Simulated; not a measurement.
A set of 12 reactions (group exchange), with CCSD(T)/CBS values in kJ/mol:

```tsv
reaction	ΔE
`C[O][Al]([F])[O][SiH3]` + `O[SiH2]N[SiH3]` → `O[SiH]([SiH3])N[SiH3]` + `C[O][Al]([OH])[F]`	115.1
`[GeH3][N]1C=C1` + `FC(F)F` → `F[C](F)(F)[GeH3]` + `C1=CN1`	26.1
`[F][Al]([SH])[Br]` + `FC[SiH3]` → `[F][Al]([SiH3])[SH]` + `FCBr`	180.5
`CS[SiH2][AlH][NH2]` + `C#CC(=C)O` → `[NH2][AlH][SiH2]O` + `C#CC(=C)SC`	-48.1
`OC1([SiH2]F)BC1` + `OI` → `F[SiH2]I` + `OC1(O)BC1`	-170.2
`O[SiH2][SiH](O)[SiH3]` + `CCOC` → `CCO[SiH3]` + `C[SiH](O)[SiH2]O`	-175.1
`C#CBF` + `B[SiH2]C` → `B[SiH](C)BF` + `C#C`	71.3
`ClCC(Cl)Cl` + CH₄ → `CCC(Cl)Cl` + HCl	-24.6
`BCC(C)O` + CH₄ → `BCC(C)C` + H₂O	-28.0
`OCN[SiH3]` + `N=C(O)CS` → `OCN[SiH2]O` + `N=CCS`	-114.5
`[CH3][Ga]([NH2])[NH2]` + `C=C(C)CC` → `[CH3][Ga]([CH3])[NH2]` + `C=C(C)CN`	78.9
`CCCCCC` + `CCC(C)C` → `CCCCC(C)CC` + `CCC`	-1.1
```

Computed with an electronic-structure code on PBE0-D4/def2-TZVP structures; ΔE is electronic, products minus reactants. CCSD(T)/CBS is the MP2 limit (def2-TZVPP, def2-QZVPP) plus CCSD(T) − MP2 in def2-TZVPP, frozen cores. This one scheme is used for every species. DFT in def2-TZVPP. B3LYP here is the variant with VWN-RPA as its local correlation; programs differ in this. def2 core potentials past Kr. For Br, Ga, Ge, I outer-core shells are correlated without core-valence functions, which leaves a few kJ/mol of doubt a bond. Scalar relativity is left out up to krypton. One conformer a species, not always the lowest.

Give the mean, mean absolute and largest difference (level minus CCSD(T)/CBS, kJ/mol) for: PBE-D4, PBE0-D4, B3LYP-D4, ωB97X-V, r2SCAN, PBE0, B3LYP, MP2/def2-TZVPP, SCS-MP2/def2-TZVPP, CCSD/def2-TZVPP, HF/def2-QZVPP, MP2/def2-QZVPP, MP2/CBS(def2), CCSD/CBS(def2). (Best estimate.)

The program gave:
```json
{"level": "PBE-D4", "mean": "0.1", "mean absolute": "13.9", "largest": "-31.0"}
{"level": "PBE0-D4", "mean": "0.1", "mean absolute": "9.9", "largest": "-19.7"}
{"level": "B3LYP-D4", "mean": "2.3", "mean absolute": "5.3", "largest": "11.3"}
{"level": "ωB97X-V", "mean": "1.4", "mean absolute": "5.5", "largest": "13.7"}
{"level": "r2SCAN", "mean": "1.7", "mean absolute": "6.8", "largest": "14.8"}
{"level": "PBE0", "mean": "0.5", "mean absolute": "10.1", "largest": "20.0"}
{"level": "B3LYP", "mean": "3.1", "mean absolute": "6.6", "largest": "16.7"}
{"level": "MP2/def2-TZVPP", "mean": "0.0", "mean absolute": "5.3", "largest": "-10.7"}
{"level": "SCS-MP2/def2-TZVPP", "mean": "1.7", "mean absolute": "4.9", "largest": "14.6"}
{"level": "CCSD/def2-TZVPP", "mean": "0.3", "mean absolute": "2.8", "largest": "-7.1"}
{"level": "HF/def2-QZVPP", "mean": "5.5", "mean absolute": "12.2", "largest": "41.4"}
{"level": "MP2/def2-QZVPP", "mean": "0.0", "mean absolute": "6.0", "largest": "-12.8"}
{"level": "MP2/CBS(def2)", "mean": "-0.2", "mean absolute": "6.3", "largest": "-13.4"}
{"level": "CCSD/CBS(def2)", "mean": "0.1", "mean absolute": "2.0", "largest": "5.5"}
```

The largest T1 diagnostic in the set is 0.015, for `C#CBF` (customary mark 0.02).

CCSD(T)/CBS is a level of theory with its own doubt, and the functionals carry their triple-zeta basis error, so these figures describe this set and don't rank the functionals.

Wall-clock times of runs on species here (2 to 26 atoms): PBE-D4/def2-TZVPP single point (47 runs), 0.25 to 20 s each on 2 to 6 threads, plus one NVIDIA H100 GPU for 5 of the runs; B3LYP-D4/def2-TZVPP single point (47 runs), 0.25 to 36 s each on 2 to 6 threads, plus one NVIDIA H100 GPU for 5 of the runs; wB97X-V/def2-TZVPP single point (47 runs), 0.5 to 25 s each on 2 to 6 threads, plus one NVIDIA H100 GPU for 5 of the runs; MP2/def2-QZVPP single point (39 runs), 3.4 to 48 s each on 2 to 6 threads, plus one NVIDIA H100 GPU for 5 of the runs; PBE0-D4/def2-TZVP relaxation (47 runs), 0.65 s to 6.1 min each on 2 to 6 threads, plus one NVIDIA H100 GPU for 5 of the runs; PBE0-D4/def2-TZVP vibrational analysis (32 runs), 0.8 s to 5.2 min each on 2 to 4 threads. They ran on various AMD EPYC, Arm Neoverse and Intel Xeon processors (where recorded). Some hosts and some GPUs were shared, so the times are rough. The program was a development build.
